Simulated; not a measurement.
Compare A (`SC[O][SnH3]`) with its isomer B (`C[O][SnH2][SH]`).

Isolated molecules relaxed with PBE0-D4/def2-TZVP; ΔE leaves out vibrations. CCSD(T)/CBS is the MP2 limit (def2-TZVPP, def2-QZVPP) plus CCSD(T) − MP2 in def2-TZVPP, frozen cores. Functionals use def2-TZVPP. B3LYP here is the variant with VWN-RPA as its local correlation; programs differ in this. def2 core potentials past Kr. For Sn outer-core shells are correlated without core-valence functions, which leaves a few kJ/mol of doubt a bond. Each species was taken in one conformer, which may not be the lowest.

(1) Which is lower in electronic energy at CCSD(T)/CBS, and by how much? (An estimate is asked.)

(2) Give E(B) − E(A) in kJ/mol with CCSD/def2-TZVPP, B3LYP, ωB97M-V, CCSD(T)/def2-TZVPP, B2PLYP, MP2/def2-TZVPP, PBE-D4. (An estimate is asked.)

Largest T1 diagnostic: 0.014.

## Answers

(1) The calculation gave: B, by 91.7 kJ/mol.

(2) The calculation gave: CCSD/def2-TZVPP -88.7, B3LYP -91.3, ωB97M-V -84.3, CCSD(T)/def2-TZVPP -86.3, B2PLYP -90.8, MP2/def2-TZVPP -89.8, PBE-D4 -81.0. None reverses the order clearly.

The D4 term adds +4.5 kJ/mol with B3LYP and +2.1 kJ/mol with PBE0; it sums over pairs of atoms, weighted by their polarisabilities, and B3LYP, whose exchange is more repulsive, gets the larger term. From PBE to PBE0 (25 % exact exchange), in def2-TZVPP and without D4, E(B) − E(A) moves by −3.1 kJ/mol.

Wall-clock times of runs on species here (10 atoms): PBE-D4/def2-TZVPP single point (2 runs), 2.5 to 3.7 s each on 2 to 4 threads; CCSD(T)/def2-TZVPP single point (2 runs), 3 s to 2.9 min each on 2 to 4 threads, plus one NVIDIA H100 GPU for one of the runs. They ran on AMD EPYC 7R13 or Arm Neoverse V1. The hosts and some GPUs were shared, so the times are rough. The program was a development build.
